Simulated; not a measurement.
Charge is removed step by step from the 1s down level of Cm94+, starting from 1s(up 1, down 1). Calculated with a radial shooting solver on a logarithmic mesh with Libxc functionals: scalar-relativistic Kohn-Sham, r2SCAN, spin-polarised, spherical densities, finite nucleus; meta-GGA in the generalised Kohn-Sham scheme; Fermi nuclear charge, rms radius 5.8153 fm.

removed (e) = 0: E - E(0) (eV) 0.000; eigenvalue (eV) -143352
removed (e) = 0.25: E - E(0) (eV) 35885; eigenvalue (eV) -143737
removed (e) = 0.5: E - E(0) (eV) 71863; eigenvalue (eV) -144090
removed (e) = 0.75: E - E(0) (eV) 107922; eigenvalue (eV) -144377

The mean slope of the eigenvalue, de/dn, is 1370 eV per electron.

Cost: 4 timed runs behind this needed 0.03 to 0.04 s of wall time each, on one thread (processor not recorded).
